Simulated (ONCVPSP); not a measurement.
## Reading a pseudo-wave (Fr (Z = 87))

Columns: radius, all-electron u(r) and pseudo u(r) of the 6p shell (level -17.41 eV) of francium in the configuration [Xe] 4f14 5d10 6s2 6p6; PBE, scalar-relativistic, ONCV scheme, ONCVPSP 4.0.1.

```
r (bohr)  all-electron  pseudo
   0.132       -0.1663  0.0077
   0.265        0.2401  0.0308
   0.398        0.0800  0.0680
   0.530       -0.2518  0.1173
   0.663       -0.3909  0.1780
   0.795       -0.3217  0.2472
   0.928       -0.1339  0.3234
   1.060        0.0887  0.4023
   1.193        0.2997  0.4810
   1.325        0.4731  0.5541
   1.458        0.6049  0.6190
   1.590        0.6950  0.6723
   1.723        0.7499  0.7133
   1.855        0.7752  0.7405
   1.988        0.7775  0.7533
   2.120        0.7624  0.7503
   2.252        0.7348  0.7314
   2.385        0.6983  0.6981
   2.518        0.6563  0.6562
   2.650        0.6115  0.6114
   2.782        0.5655  0.5655
   2.915        0.5194  0.5194
   3.048        0.4745  0.4745
   3.180        0.4319  0.4318
   3.312        0.3916  0.3916
   3.445        0.3537  0.3536
```

**Question.** How many radial nodes do the two functions have?

**Answer.** The all-electron 6p function has n − l − 1 = 4 (the table is too coarse to show those close to the nucleus); the pseudo-wave has 0, since the states of the same l below it are removed with the core.

**Question.** At about which radius was the pseudo-wave matched?

**Answer.** 2.45 bohr, where the columns begin to agree (steps of 0.13 bohr).

**Question.** Is the pseudo-wave norm-conserving?

**Answer.** Yes: the ONCV scheme keeps the norm inside the radius equal to the all-electron one, which fixes the energy derivative of the logarithmic derivative at the level.

Time and hardware: the ONCVPSP run behind this took 3.4 s of wall time on one thread (processor not recorded).
